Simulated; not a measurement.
`[SiH3][C](=S)[GeH3]` and `CC([SiH3])=S` differ in one atom or group.

PBE0-D4/def2-TZVP geometries, multiplicity 1.

Scalar relativity is left out up to krypton.

```
                               property  `[SiH3][C](=S)[GeH3]`
HOMO–LUMO gap (ωB97M-V/def2-TZVPP) / eV                   7.45
  HOMO energy (ωB97M-V/def2-TZVPP) / eV                  -8.41
      LUMO energy (PBE/def2-TZVPP) / eV                  -3.97
     LUMO energy (PBE0/def2-TZVPP) / eV                  -3.09
  HOMO–LUMO gap (B3LYP/def2-TZVPP) / eV                   2.83
    HOMO energy (B3LYP/def2-TZVPP) / eV                  -6.08
```

**Question.** What does the change do to each property? (Estimate.)

**Answer.** The calculation gave: 
```
                               property  `CC([SiH3])=S`  shift
HOMO–LUMO gap (ωB97M-V/def2-TZVPP) / eV            8.22   0.77
  HOMO energy (ωB97M-V/def2-TZVPP) / eV           -8.56  -0.15
      LUMO energy (PBE/def2-TZVPP) / eV           -3.40   0.57
     LUMO energy (PBE0/def2-TZVPP) / eV           -2.49   0.60
  HOMO–LUMO gap (B3LYP/def2-TZVPP) / eV            3.49   0.66
    HOMO energy (B3LYP/def2-TZVPP) / eV           -6.16  -0.08
```

With PBE0 the HOMO falls by 0.10 eV and the LUMO rises by 0.60 eV, so the gap widens by about 0.70 eV. PBE moves the HOMO by -0.04 eV and ωB97M-V by -0.15 eV.

B3LYP here is the variant with VWN-RPA as its local correlation; programs differ in this.

Wall-clock times of runs on species here (10 atoms): PBE0-D4/def2-TZVPP single point (2 runs), 4 to 7 s each on 2 to 4 threads; B97M-V/def2-TZVPP single point, 13 s on 2 threads; PBE0-D4/def2-TZVP relaxation (2 runs), 23 to 41 s each on 2 to 4 threads; PBE0-D4/def2-TZVP vibrational analysis, 3.8 min on 2 threads. They ran on Arm Neoverse V1 or Intel Xeon Platinum 8259CL. The hosts were shared with other jobs. The program was a development build.
